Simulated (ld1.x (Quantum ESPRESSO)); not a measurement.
**Tm: excitation energies, all-electron against ultrasoft**

* Element: thulium
* Generator: ld1.x (Quantum ESPRESSO) 7.5
* Type: ultrasoft
* Functional: PBEsol
* Relativity: non-relativistic
* Frozen core: [Kr] 4d10
* Valence charge: 23
* Reference configuration: 4f13 5s2 5p6 5d0 6s1 6p0 (charge +1)
* Partial waves: 5s (bound): rcut 1.85, rcutus 2.10 bohr; 6s (bound): rcut 1.85, rcutus 2.10 bohr; 5p (bound): rcut 2.00, rcutus 2.30 bohr; 6p (bound, empty): rcut 2.00, rcutus 2.30 bohr; 5d (bound, empty): rcut 3.30, rcutus 3.55 bohr; 5d channel at 2.2 Ry: rcut 3.30, rcutus 3.55 bohr; 4f (bound): rcut 0.62, rcutus 0.66 bohr; 4f channel at 1 Ry: rcut 0.62, rcutus 0.66 bohr
* Local potential: all-electron potential smoothed inside 0.80 bohr (lloc = -1)
* Core correction: Bessel-smoothed model core inside 0.90 bohr
* Augmentation charge: built from norm-conserving waves at rcut, not smoothed further

Energies are relative to the spin-unpolarised reference configuration 4f13 5s2 5p6 5d0 6s1 6p0; without spin polarisation the order of configurations can differ from experiment. Not all tests gave a result: 2 of 7 tests not solved or not reliable. Left out of the table: 4f12 5s2 5p6 5d0 6s0 6p0 (solver errors, printed error -4749 eV); 4f13 5s2 5p6 5d0 6s0 6p2 (solver errors, printed error -7.1 eV).

Its overlap operator is not positive definite in a basis up to 400 Ry (lowest eigenvalue s -0.41, p -1.23, d -0.57), so the file is unfit for use: the generalised eigenproblem breaks down once the basis is large enough, and its test numbers describe a broken file.

```tsv
valence configuration	charge	ΔE all-electron (eV)	error AE − PS (meV)
4f13 5s2 5p6 5d0 6s2 6p0	0	-5.974	-275
4f13 5s2 5p6 5d0 6s0 6p0	+2	11.040	+639
4f13 5s2 5p6 5d1 6s0 6p0	+1	1.474	+643
4f13 5s2 5p6 5d1 6s1 6p0	0	-3.804	+291
4f13 5s2 5p5 5d0 6s2 6p0	+1	25.305	-1177
```

These tests converged, but a pseudo level misses the all-electron one widely, so the file describes the atom poorly there or has found another state: 4f13 5s2 5p5 5d0 6s2 6p0: empty 5d by 2.1 eV.

A Bessel basis up to 400 Ry misses an occupied level by 0.05 Ry, so cutoffs and ghosts were not judged.  The potential misses its own reference levels by up to 0.7 eV.

Run time: the calculation behind this needed 3.4 s (wall time) on one thread (processor not recorded).
